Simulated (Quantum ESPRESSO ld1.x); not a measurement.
Values are calculated unless marked as measured or tabulated.
All-electron atom: the thorium ion Th9+ in [Hg] 6p1 (the NIST ground configuration). Code: ld1.x of Quantum ESPRESSO 7.5. Model: Dirac Kohn-Sham, PW91, spin-unpolarised, spherical densities, point nucleus; open shells fill j = l - 1/2 first.

Normalised radial functions P(r) = r R(r) (large component), r in bohr:

```
   r/bohr * 5f5/2, o 6d3/2, + 6d5/2 (the largest magnitude, 0.981, reaches the edge; | marks zero, & curves that meet)
 0.001032                             &
 0.001629                             &
 0.002591                             &
 0.004088                             &
 0.006501                             &
  0.01026                             &
  0.01618                             &
  0.02574                             *&
  0.04061                             *  &
  0.06458                             | *  +o
   0.1019                             |    *&
   0.1621                            o+         *
   0.2557                    o+       |            *
   0.4066                           +o|   *
   0.6416              *              |            &
     1.02  *                          | o+
     1.61       o+ *                  |
     2.56            &           *    |
     4.04                           & *
    6.425                             &
```

5f5/2 (empty): eigenvalue -106.30 eV, 1 radial node at r = 0.455 bohr, <r> = 1.24 bohr, 90 % of the charge inside 1.86 bohr. 6d3/2 (empty): eigenvalue -88.731 eV, 3 radial nodes at r = 0.157, 0.420, 1.06 bohr, <r> = 1.96 bohr, 90 % of the charge inside 2.75 bohr. 6d5/2 (empty): eigenvalue -87.047 eV, 3 radial nodes at r = 0.162, 0.432, 1.08 bohr, <r> = 1.99 bohr, 90 % of the charge inside 2.80 bohr.

The calculation behind this took 1.1 s on one thread (processor not recorded).
